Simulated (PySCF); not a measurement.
PySCF input (M06-2X/def2-TZVPD):

```python
from pyscf import gto, scf, dft

mol = gto.M(
    atom='''
    Ge   -0.00117794   -0.00066181    0.04572453
    H    -0.00593603   -1.32670919   -0.75158690
    H     0.04363002    1.34788725   -0.71159804
    ''',
    basis='def2-tzvpd',
    charge=-1,
    spin=1,
    verbose=4,
)

mf = dft.UKS(mol, xc='m062x').density_fit(auxbasis='def2-universal-jkfit')
mf.grids.level = 4
mf.conv_tol = 1e-9
mf.max_cycle = 100
mf.max_memory = 1500
mf.kernel()
if not mf.converged:
    mf = mf.newton()
    mf.kernel(mf.make_rdm1())
for _ in range(2):
    mo, _, stable, _ = mf.stability(return_status=True)
    if stable:
        break
    mf.kernel(mf.make_rdm1(mo, mf.mo_occ))
mf.analyze()
```

Output:

```
PySCF version 2.14.0

[INPUT] verbose = 4
[INPUT] num. atoms = 3
[INPUT] num. electrons = 35
[INPUT] charge = -1
[INPUT] spin (= nelec alpha-beta = 2S) = 1
[INPUT] symmetry False subgroup None
[INPUT] Mole.unit = angstrom
[INPUT] Symbol           X                Y                Z      unit          X                Y                Z       unit  Magmom
[INPUT]  1 Ge    -0.001177940000  -0.000661810000   0.045724530000 AA   -0.002225983991  -0.001250639646   0.086406838874 Bohr   0.0
[INPUT]  2 H     -0.005936030000  -1.326709190000  -0.751586900000 AA   -0.011217470967  -2.507117016044  -1.420293399811 Bohr   0.0
[INPUT]  3 H      0.043630020000   1.347887250000  -0.711598040000 AA    0.082448788609   2.547137749293  -1.344725406377 Bohr   0.0

nuclear repulsion = 22.0858565342692
number of shells = 28
number of NR pGTOs = 128
number of NR cGTOs = 72
basis = def2-tzvpd
ecp = {}

******** <class 'pyscf.df.df_jk.DFUKS'> ********
method = DFUKS
initial guess = minao
damping factor = 0
level_shift factor = 0
DIIS = <class 'pyscf.scf.diis.CDIIS'>
diis_start_cycle = 1
diis_space = 8
diis_damp = 0
SCF conv_tol = 1e-09
SCF conv_tol_grad = None
SCF max_cycles = 100
direct_scf = False
number electrons alpha = 18  beta = 17
XC library pyscf.dft.libxc version 7.1.2
    S. Lehtola, C. Steigemann, M. J. T. Oliveira, and M. A. L. Marques,  SoftwareX 7, 1–5 (2018)
XC functionals = m062x
    Y. Zhao and D. G. Truhlar,  Theor. Chem. Acc. 120, 215 (2008)
    Y. Zhao and D. G. Truhlar,  Theor. Chem. Acc. 120, 215 (2008)
radial grids:
    Treutler-Ahlrichs [JCP 102, 346 (1995); DOI:10.1063/1.469408] (M4) radial grids

becke partition: Becke, JCP 88, 2547 (1988); DOI:10.1063/1.454033
pruning grids: <function nwchem_prune>
grids dens level: 4
symmetrized grids: False
atomic radii adjust function: <function treutler_atomic_radii_adjust>
small_rho_cutoff = 0
Set gradient conv threshold to 3.16228e-05
tot grids = 61608
******** <class 'pyscf.df.df.DF'> ********
auxbasis = def2-universal-jkfit
init E= -2077.33197903282
  alpha nocc = 18  HOMO = -0.113182315325739  LUMO = 0.0212669115054842
  beta  nocc = 17  HOMO = -0.189001111380051  LUMO = -0.113182315325736

WARN: HOMO -0.113182315325739 >= LUMO -0.113182315325736

cycle= 1 E= -2078.13811409324  delta_E= -0.806  |g|= 0.223  |ddm|= 1.07
[...]
  beta  nocc = 17  HOMO = -0.00654583744301362  LUMO = 0.160271030428742
  HOMO = 0.0127483654061  LUMO = 0.160271030429  gap/eV = 4.01430
Extra cycle  E= -2078.15702102867  delta_E= 5.46e-12  |g|= 3.37e-07  |ddm|= 5.4e-06
converged SCF energy = -2078.15702102867  <S^2> = 0.75522325  2S+1 = 2.0052165
uhf_internal: lowest eigs of H = [0.10976403 0.18296498 0.22121765]
<class 'pyscf.df.df_jk.DFUKS'> wavefunction is stable in the internal stability analysis
**** SCF Summaries ****
Total Energy =                       -2078.157021028674080
Nuclear Repulsion Energy =              22.085856534269215
One-electron Energy =                -2949.154249143054130
Two-electron Energy =                  848.911371580110654
Two-electron Coulomb Energy =          928.898909390110930
DFT Exchange-Correlation Energy =      -79.987537810000305
HOMO-LUMO gap [eV] =                     4.014296184630886
**** MO energy ****
                             alpha | beta                alpha | beta
MO #1   energy= -400.745521377774  | -400.744019820114  occ= 1 | 1
MO #2   energy= -50.2567746523722  | -50.2561644788202  occ= 1 | 1
MO #3   energy= -44.7818348719684  | -44.7791234855587  occ= 1 | 1
MO #4   energy= -44.7793790638818  | -44.7790370526493  occ= 1 | 1
MO #5   energy= -44.7793605720275  | -44.778810750016   occ= 1 | 1
MO #6   energy= -6.22329961482392  | -6.22157603995078  occ= 1 | 1
MO #7   energy= -4.38913761102838  | -4.3844064084182   occ= 1 | 1
MO #8   energy= -4.38447655861832  | -4.38323367198213  occ= 1 | 1
MO #9   energy= -4.38303387092045  | -4.38282625513208  occ= 1 | 1
MO #10  energy= -1.12433689225535  | -1.12238122631138  occ= 1 | 1
MO #11  energy= -1.12237123883238  | -1.12083838533797  occ= 1 | 1
MO #12  energy= -1.12125151625586  | -1.12058162352526  occ= 1 | 1
MO #13  energy= -1.12042449301407  | -1.11951285250531  occ= 1 | 1
MO #14  energy= -1.11846346181243  | -1.11837384793398  occ= 1 | 1
MO #15  energy= -0.343332567731522 | -0.314019618511297 occ= 1 | 1
MO #16  energy= -0.171300072649332 | -0.168392356273175 occ= 1 | 1
MO #17  energy= -0.0208816589352505 | -0.00654583744301362 occ= 1 | 1
MO #18  energy= 0.0127483654060772 | 0.160271030428742  occ= 1 | 0
MO #19  energy= 0.201506725442866  | 0.167775863019116  occ= 0 | 0
MO #20  energy= 0.247431821165681  | 0.22094935976175   occ= 0 | 0
MO #21  energy= 0.252743068310898  | 0.237211067221708  occ= 0 | 0
MO #22  energy= 0.274695555485083  | 0.247041491841295  occ= 0 | 0
MO #23  energy= 0.276320289858499  | 0.248030354159192  occ= 0 | 0
MO #24  energy= 0.279578418114851  | 0.255840983967434  occ= 0 | 0
MO #25  energy= 0.291263294829895  | 0.280083921792466  occ= 0 | 0
MO #26  energy= 0.352144255540745  | 0.352061307758849  occ= 0 | 0
MO #27  energy= 0.355415250850173  | 0.355929522110652  occ= 0 | 0
MO #28  energy= 0.396696977833295  | 0.394754466212628  occ= 0 | 0
MO #29  energy= 0.437040772062988  | 0.41641852322819   occ= 0 | 0
MO #30  energy= 0.445000234786116  | 0.433536211699527  occ= 0 | 0
MO #31  energy= 0.450552973997355  | 0.443258058494575  occ= 0 | 0
MO #32  energy= 0.490013581555842  | 0.483764131800251  occ= 0 | 0
MO #33  energy= 0.549272353257616  | 0.540951178268965  occ= 0 | 0
MO #34  energy= 0.55300992546287   | 0.552172589070551  occ= 0 | 0
MO #35  energy= 0.56395910398836   | 0.564455990078173  occ= 0 | 0
MO #36  energy= 0.576461515783371  | 0.578003968833788  occ= 0 | 0
MO #37  energy= 0.607496507296622  | 0.590101496820742  occ= 0 | 0
MO #38  energy= 0.628780341313554  | 0.604892709743321  occ= 0 | 0
MO #39  energy= 0.632387474694915  | 0.629541182902035  occ= 0 | 0
MO #40  energy= 0.693100278185376  | 0.693538684339501  occ= 0 | 0
MO #41  energy= 0.799584439186711  | 0.790359258554909  occ= 0 | 0
MO #42  energy= 0.870872386662913  | 0.878370205100188  occ= 0 | 0
MO #43  energy= 0.89824059768149   | 0.899710872157113  occ= 0 | 0
MO #44  energy= 1.23570743886628   | 1.24312038748203   occ= 0 | 0
MO #45  energy= 1.24910710286467   | 1.26693165777669   occ= 0 | 0
MO #46  energy= 1.25843059355261   | 1.26750996764795   occ= 0 | 0
MO #47  energy= 1.28128598361016   | 1.29233245409327   occ= 0 | 0
MO #48  energy= 1.30001016215462   | 1.30864760956834   occ= 0 | 0
MO #49  energy= 1.30006137607208   | 1.33095023817151   occ= 0 | 0
MO #50  energy= 1.31817107594495   | 1.34270782804742   occ= 0 | 0
MO #51  energy= 1.33563055340902   | 1.3548965138053    occ= 0 | 0
MO #52  energy= 1.35279405063933   | 1.36708474629871   occ= 0 | 0
MO #53  energy= 1.37612384239268   | 1.3840282220144    occ= 0 | 0
MO #54  energy= 1.4356141913073    | 1.46163178698613   occ= 0 | 0
MO #55  energy= 1.54386281106678   | 1.54929062638589   occ= 0 | 0
MO #56  energy= 1.97352790249501   | 1.98011177844864   occ= 0 | 0
MO #57  energy= 2.05003230589105   | 2.06701076741491   occ= 0 | 0
MO #58  energy= 2.10579323001448   | 2.12342608606509   occ= 0 | 0
MO #59  energy= 2.24368347142953   | 2.25054093112702   occ= 0 | 0
MO #60  energy= 2.52234219956426   | 2.52817277050726   occ= 0 | 0
MO #61  energy= 2.6352991445151    | 2.64284977103692   occ= 0 | 0
MO #62  energy= 2.74471665283418   | 2.75119042694496   occ= 0 | 0
MO #63  energy= 2.9498634262486    | 2.96124671599014   occ= 0 | 0
MO #64  energy= 3.02910061567546   | 3.03496213204463   occ= 0 | 0
MO #65  energy= 3.04194662698621   | 3.03751260548704   occ= 0 | 0
MO #66  energy= 3.04379707592462   | 3.04808331156754   occ= 0 | 0
MO #67  energy= 3.14298717047915   | 3.14700729581342   occ= 0 | 0
MO #68  energy= 3.18009578518916   | 3.18431560917638   occ= 0 | 0
MO #69  energy= 4.09441213696096   | 4.10880171022912   occ= 0 | 0
MO #70  energy= 4.34265850246711   | 4.34853031920233   occ= 0 | 0
MO #71  energy= 4.63334889874763   | 4.64397512938309   occ= 0 | 0
MO #72  energy= 5.82067174862771   | 5.84279117408803   occ= 0 | 0

To work with the spin densities directly, `use mulliken_meta_spin()` only printing them here.

 ** Mulliken spin pop alpha/beta on meta-lowdin orthogonal AOs **
 ** Mulliken Spin Density (per AO)  **
spin_pop of  0 Ge 1s        0.00000
spin_pop of  0 Ge 2s        0.00000
spin_pop of  0 Ge 3s        0.00001
spin_pop of  0 Ge 4s        0.03373
spin_pop of  0 Ge 5s       -0.00064
spin_pop of  0 Ge 6s       -0.00012
spin_pop of  0 Ge 7s       -0.00019
spin_pop of  0 Ge 2px       0.00000
spin_pop of  0 Ge 2py       0.00000
spin_pop of  0 Ge 2pz       0.00000
spin_pop of  0 Ge 3px       0.00005
spin_pop of  0 Ge 3py       0.00000
spin_pop of  0 Ge 3pz       0.00000
spin_pop of  0 Ge 4px       0.97117
spin_pop of  0 Ge 4py       0.02015
spin_pop of  0 Ge 4pz       0.00139
spin_pop of  0 Ge 5px       0.01551
spin_pop of  0 Ge 5py       0.00016
spin_pop of  0 Ge 5pz      -0.00325
spin_pop of  0 Ge 6px       0.00065
spin_pop of  0 Ge 6py      -0.00000
spin_pop of  0 Ge 6pz      -0.00033
spin_pop of  0 Ge 3dxy     -0.00004
spin_pop of  0 Ge 3dyz     -0.00001
spin_pop of  0 Ge 3dz^2    -0.00001
spin_pop of  0 Ge 3dxz     -0.00001
spin_pop of  0 Ge 3dx2-y2   -0.00008
[...]
```

This state (charge -1, doublet) is run at the relaxed geometry of the species with charge 0 and multiplicity 3.
